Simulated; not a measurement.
All-electron atom: Np IV in [Rn] 5f4 (the NIST ground configuration).

Method: Dirac Kohn-Sham, revPBE, spin-unpolarised, spherical densities, finite nucleus; open shells are shared between the two j in proportion to 2j + 1; Fermi nuclear charge, rms radius 5.7436 fm; computed with a radial shooting solver on a logarithmic mesh with Libxc functionals.

Energy parts (hartree):
| part | energy |
|---|---|
| total | -28859.1596 |
| kinetic | 35496.8930 |
| electron-nucleus | -74538.0434 |
| Hartree | 10670.0019 |
| exchange-correlation | -488.0112 |

Orbitals (lengths in bohr, moments of r in powers of bohr):
\begin{tabular}{lrrr}
orbital & occ. & eigenvalue (hartree) & <r^4> \\ \hline
1s1/2 & 2 & -4364.374 & 1.853e-07 \\
2s1/2 & 2 & -819.2379 & 0.00002500 \\
2p1/2 & 2 & -791.1211 & 0.00001422 \\
2p3/2 & 4 & -642.7118 & 0.00002735 \\
3s1/2 & 2 & -208.2018 & 0.0008883 \\
3p1/2 & 2 & -195.2203 & 0.0007507 \\
3p3/2 & 4 & -160.9290 & 0.001208 \\
3d3/2 & 4 & -140.1401 & 0.0007627 \\
3d5/2 & 6 & -133.2216 & 0.0008736 \\
4s1/2 & 2 & -54.04852 & 0.01793 \\
4p1/2 & 2 & -48.14157 & 0.01819 \\
4p3/2 & 4 & -39.15336 & 0.02799 \\
4d3/2 & 4 & -29.68778 & 0.02921 \\
4d5/2 & 6 & -28.03935 & 0.03289 \\
4f5/2 & 6 & -15.59493 & 0.03448 \\
4f7/2 & 8 & -15.16130 & 0.03652 \\
5s1/2 & 2 & -12.73963 & 0.3203 \\
5p1/2 & 2 & -10.42226 & 0.3827 \\
5p3/2 & 4 & -8.26883 & 0.5944 \\
5d3/2 & 4 & -4.85902 & 1.001 \\
5d5/2 & 6 & -4.53836 & 1.142 \\
6s1/2 & 2 & -2.66223 & 7.513 \\
6p1/2 & 2 & -1.98286 & 11.76 \\
6p3/2 & 4 & -1.62017 & 19.54 \\
5f5/2 & 1.71429 & -1.00617 & 9.352 \\
5f7/2 & 2.28571 & -0.96929 & 10.42 \\
\end{tabular}

The highest occupied level is 5f7/2 at -26.376 eV. The density falls to 0.001 e/bohr^3 at r = 3.57 bohr. The electron density at the nucleus is 6.76e+06 e/bohr^3.

Cost: the calculation behind this took 0.26 s of wall time on one thread (processor not recorded).
